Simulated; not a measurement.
System: B₂H₄, charge 0, multiplicity 1. SMILES: BB

Atoms: B1, B2, H3, H4, H5, H6. Bonds: B1-B2, B1-H3, B1-H4, B2-H5, B2-H6.

Optimised bond lengths (Å) and angles (degrees) at several levels: B3LYP-D3(BJ)/def2-TZVP with the program; PBE0/def2-TZVP with the program; wB97X-V/def2-TZVP with the program.

| coordinate | B3LYP-D3(BJ)/def2-TZVP | PBE0/def2-TZVP | wB97X-V/def2-TZVP |
|---|---|---|---|
| B1-B2 | ? | 1.628 | 1.643 |
| B1-H3 | ? | 1.201 | 1.200 |
| B2-B1-H3 | 122.1 | 122.1 | 121.9 |
| H3-B1-H4 | ? | 115.8 | 116.2 |

Question: Some entries are withheld; supply them.

Answer: 
- B1-B2, B3LYP-D3(BJ)/def2-TZVP: 1.627
- B1-H3, B3LYP-D3(BJ)/def2-TZVP: 1.197
- H3-B1-H4, B3LYP-D3(BJ)/def2-TZVP: 115.7
